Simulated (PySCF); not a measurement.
H₃NSi, singlet, at a GFN2-xTB geometry; PBE0/6-31+G*, ddCOSMO(chloroform) (PySCF).

Here is a job for PySCF.
```python
from pyscf import gto, scf, dft, solvent

mol = gto.Mole()
mol.atom = '''
    Si   -0.25545520    0.38837916    0.50410811
    H    -0.60209363    1.47144592   -0.46443587
    N     0.41416313   -0.68604256   -0.64975825
    H     0.49147272   -0.52045741   -1.64375077
    H     0.78785188   -1.58599880   -0.40101920
'''
mol.basis = '6-31+g*'
mol.verbose = 4
mol.build()

mf = dft.RKS(mol)
mf.xc = 'pbe0'
mf = mf.ddCOSMO()
mf.with_solvent.eps = 4.7113
mf.kernel()
```

It wrote (shortened):

```
PySCF version 2.14.0

[INPUT] verbose = 4
[INPUT] num. atoms = 5
[INPUT] num. electrons = 24
[INPUT] charge = 0
[INPUT] spin (= nelec alpha-beta = 2S) = 0
[INPUT] symmetry False subgroup None
[INPUT] Mole.unit = angstrom
[INPUT] Symbol           X                Y                Z      unit          X                Y                Z       unit  Magmom
[INPUT]  1 Si    -0.255455200000   0.388379160000   0.504108110000 AA   -0.482740365096   0.733930244889   0.952626265072 Bohr   0.0
[INPUT]  2 H     -0.602093630000   1.471445920000  -0.464435870000 AA   -1.137792062045   2.780629795909  -0.877656596724 Bohr   0.0
[INPUT]  3 N      0.414163130000  -0.686042560000  -0.649758250000 AA    0.782654886593  -1.296432548195  -1.227865139677 Bohr   0.0
[INPUT]  4 H      0.491472720000  -0.520457410000  -1.643750770000 AA    0.928748838495  -0.983521964400  -3.106238772343 Bohr   0.0
[INPUT]  5 H      0.787851880000  -1.585998800000  -0.401019200000 AA    1.488824279924  -2.997103365889  -0.757816458692 Bohr   0.0

nuclear repulsion = 50.9138359902871
number of shells = 24
number of NR pGTOs = 98
number of NR cGTOs = 46
basis = 6-31+g*
ecp = {}

******** <class 'pyscf.solvent._attach_solvent.ddCOSMORKS'> ********
method = ddCOSMORKS
initial guess = minao
damping factor = 0
level_shift factor = 0
DIIS = <class 'pyscf.scf.diis.CDIIS'>
diis_start_cycle = 1
diis_space = 8
diis_damp = 0
SCF conv_tol = 1e-09
SCF conv_tol_grad = None
SCF max_cycles = 50
direct_scf = True
direct_scf_tol = 1e-13
XC library pyscf.dft.libxc version 7.1.2
    S. Lehtola, C. Steigemann, M. J. T. Oliveira, and M. A. L. Marques,  SoftwareX 7, 1–5 (2018)
XC functionals = pbe0
    C. Adamo and V. Barone,  J. Chem. Phys. 110, 6158 (1999)
    M. Ernzerhof and G. E. Scuseria,  J. Chem. Phys. 110, 5029 (1999)
radial grids:
    Treutler-Ahlrichs [JCP 102, 346 (1995); DOI:10.1063/1.469408] (M4) radial grids

becke partition: Becke, JCP 88, 2547 (1988); DOI:10.1063/1.454033
pruning grids: <function nwchem_prune>
grids dens level: 3
symmetrized grids: False
atomic radii adjust function: <function treutler_atomic_radii_adjust>
small_rho_cutoff = 0
******** <class 'pyscf.solvent.ddcosmo.ddCOSMO'> ********
lebedev_order = 17 (110 grids per sphere)
lmax = 6
eta = 0.1
eps = 4.7113
frozen = False
equilibrium_solvation = False
radial grids:
    Treutler-Ahlrichs [JCP 102, 346 (1995); DOI:10.1063/1.469408] (M4) radial grids

becke partition: Becke, JCP 88, 2547 (1988); DOI:10.1063/1.454033
pruning grids: <function nwchem_prune>
grids dens level: 3
symmetrized grids: False
atomic radii adjust function: <function treutler_atomic_radii_adjust>
Set gradient conv threshold to 3.16228e-05
Initial guess from minao.
tot grids = 62512
tot grids = 62506
ddCOSMO E_diel = -0.000114923193133097
Solvent Energy = -0.000114923193133097
init E= -345.779950020723
  HOMO = -0.227539234212621  LUMO = -0.0936143381398944  gap/eV = 3.64428
ddCOSMO E_diel = -0.00393368584467214
Solvent Energy = -0.00393368584467214
cycle= 1 E= -345.796549547938  delta_E= -0.0166  |g|= 0.33  |ddm|=  2.2
  HOMO = -0.22704844397995  LUMO = -0.0419076280033321  gap/eV = 5.03794
ddCOSMO E_diel = -0.00719013606554714
Solvent Energy = -0.00719013606554714
cycle= 2 E= -345.754832381368  delta_E= 0.0417  |g|= 0.529  |ddm|= 0.635
  HOMO = -0.230765616753032  LUMO = -0.056121481728415  gap/eV = 4.75231
ddCOSMO E_diel = -0.00407374481422384
Solvent Energy = -0.00407374481422384
cycle= 3 E= -345.821228179015  delta_E= -0.0664  |g|= 0.0366  |ddm|= 0.388
  HOMO = -0.236086435494766  LUMO = -0.0584425849916466  gap/eV = 4.83394
ddCOSMO E_diel = -0.00435192888563857
Solvent Energy = -0.00435192888563857
cycle= 4 E= -345.821610976315  delta_E= -0.000383  |g|= 0.00522  |ddm|= 0.0548
  HOMO = -0.235020853839949  LUMO = -0.0573551219087598  gap/eV = 4.83453
ddCOSMO E_diel = -0.00434703847933313
Solvent Energy = -0.00434703847933313
cycle= 5 E= -345.821620292415  delta_E= -9.32e-06  |g|= 0.000935  |ddm|= 0.0105
  HOMO = -0.235190714294998  LUMO = -0.0575259331403477  gap/eV = 4.83450
ddCOSMO E_diel = -0.00435321150984127
Solvent Energy = -0.00435321150984127
cycle= 6 E= -345.821620610347  delta_E= -3.18e-07  |g|= 0.000119  |ddm|= 0.00307
  HOMO = -0.23517819155986  LUMO = -0.0575231867449966  gap/eV = 4.83424
ddCOSMO E_diel = -0.00435336220118492
Solvent Energy = -0.00435336220118492
cycle= 7 E= -345.82162061842  delta_E= -8.07e-09  |g|= 2.73e-05  |ddm|= 0.000498
  HOMO = -0.235183348019677  LUMO = -0.0575267283524181  gap/eV = 4.83428
ddCOSMO E_diel = -0.00435377884914298
Solvent Energy = -0.00435377884914298
cycle= 8 E= -345.821620618783  delta_E= -3.63e-10  |g|= 6.3e-06  |ddm|= 0.000183
  HOMO = -0.235184073350749  LUMO = -0.0575270954558085  gap/eV = 4.83429
ddCOSMO E_diel = -0.00435386493064935
Solvent Energy = -0.00435386493064935
Extra cycle  E= -345.821620618782  delta_E= 3.41e-13  |g|= 7.73e-06  |ddm|= 3.29e-05
converged SCF energy = -345.821620618782
```
